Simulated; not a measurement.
Reactions of C₂H₉AlSSi, SMILES `CC[SiH]([AlH2])S`.

Calculated with an electronic-structure code (gas phase, PBE0-D4/def2-TZVP geometries, no zero-point term in ΔE). CBS: MP2 limit from def2 TZ/QZ plus the TZ coupled-cluster correction, frozen cores. This one scheme is used for every species. Elements past krypton have def2 core potentials. For Sn, Ti outer-core shells are correlated without core-valence functions, which leaves a few kJ/mol of doubt a bond. Scalar relativity is left out up to krypton. One conformer a species, not always the lowest. Close contacts that the SMILES don't draw, and that count in the energies: S···Al 2.51 Å in `CC[SiH]([AlH2])S`; S···Al 2.53 Å in `F[SiH]([AlH2])S`.

Task: Order these by ΔE at CCSD(T)/CBS, lowest first. (An estimate is asked.)
A. `CC[SiH]([AlH2])S` + `CN[SiH2]N` → `N[SiH2]N[CH2][AlH2]` + `CC[SiH2]S`
B. `CC[SiH]([AlH2])S` + `C=[CH][SnH3]` → `CC[SiH2]S` + `C=[C]([AlH2])[SnH3]`
C. `CC[SiH]([AlH2])S` + `C[SiH2]BN` → `C[SiH2]B[NH][AlH2]` + `CC[SiH2]S`
D. `CC[SiH]([AlH2])S` + `[NH2][Al]([NH2])[F]` → `F[SiH]([AlH2])S` + `C[CH2][Al]([NH2])[NH2]`
E. `CC[SiH]([AlH2])S` + `C=C(N)[SiH3]` → `C=C([SiH3])[NH][AlH2]` + `CC[SiH2]S`
F. `CC[SiH]([AlH2])S` + `CCC(C)CC` → `CC[C@@H](C)[C@H](C)CC` + `[AlH2][SiH2]S`
G. `CC[SiH]([AlH2])S` + `[OH][Ti]([F])([Cl])[Cl]` → `CC[SiH](F)[AlH2]` + `[OH][Ti]([SH])([Cl])[Cl]`
H. `CC[SiH]([AlH2])S` + `FB[SiH3]` → `CC[SiH2][AlH2]` + `FB[SiH2]S`

Result: E (-0.94 eV), C (-0.63 eV), B (-0.04 eV), G (+0.10 eV), H (+0.21 eV), A (+0.33 eV), F (+0.44 eV), D (+0.78 eV).

Largest T1 diagnostic: 0.026, for `[OH][Ti]([SH])([Cl])[Cl]`, so its coupled-cluster energy is less sure.

Wall times of runs on species here (6 to 26 atoms): PBE0-D4/def2-TZVP relaxation (22 runs), 7.5 to 57 s each on 2 to 6 threads, plus one NVIDIA H100 GPU for 2 of the runs; PBE0-D4/def2-TZVP vibrational analysis (13 runs), 35 s to 3.2 min each on 2 to 4 threads. They ran on various AMD EPYC, Arm Neoverse and Intel Xeon processors (where recorded). Some hosts and some GPUs were shared with other jobs. The program was a development build.
